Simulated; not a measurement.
The numbers below are computed, except where a source is named.
All-electron atom: Md IV in [Hg] 5f12 6p5 6d1 (not the ground configuration). Level of theory: scalar-relativistic Kohn-Sham, BLYP, spin-polarised, spherical densities, finite nucleus; open shells are filled with parallel spins first (spin-orbit coupling, left out, can overturn this in heavy ions); Fermi nuclear charge, rms radius 5.89 fm (estimated from 0.836 A^(1/3) + 0.57 fm) (a radial shooting solver on a logarithmic mesh with Libxc functionals).

Normalised radial functions P(r) = r R(r), r in bohr:

```
   r/bohr * 5f up, o 5f down, + 6d down (the largest magnitude, 1.05, reaches the edge; | marks zero, & curves that meet)
 0.001451                             &
 0.001966                             &
 0.002665                             &
 0.003612                             &
 0.004895                             &
 0.006688                             &
 0.009063                             &
  0.01228                             &
  0.01665                             &
  0.02256                             &+
  0.03082                             & +
  0.04177                             |&+
  0.05661                             | & +
  0.07673                             |   &
    0.104                             |  +    &
   0.1421                            +|           &
   0.1925                        +    |              &
   0.2609                        +    |           &
   0.3536                             +&
   0.4793               &             |      +
   0.6495    &                        |       +
   0.8874  &                          +
    1.203        &         +          |
     1.63           +    &            |
    2.209           +           &     |
    2.994                +          & |
     4.09                       +    o*
    5.543                           + &
    7.512                             &
```

5f up: eigenvalue -39.133 eV, 1 radial node at r = 0.363 bohr, <r> = 1.02 bohr, 90 % of the charge inside 1.62 bohr. 5f down: eigenvalue -37.407 eV, 1 radial node at r = 0.363 bohr, <r> = 1.02 bohr, 90 % of the charge inside 1.62 bohr. 6d down (empty): eigenvalue -24.269 eV, 3 radial nodes at r = 0.136, 0.356, 0.883 bohr, <r> = 2.28 bohr, 90 % of the charge inside 3.40 bohr.

Time and hardware: the calculation behind this took 0.35 s on one thread (processor not recorded).
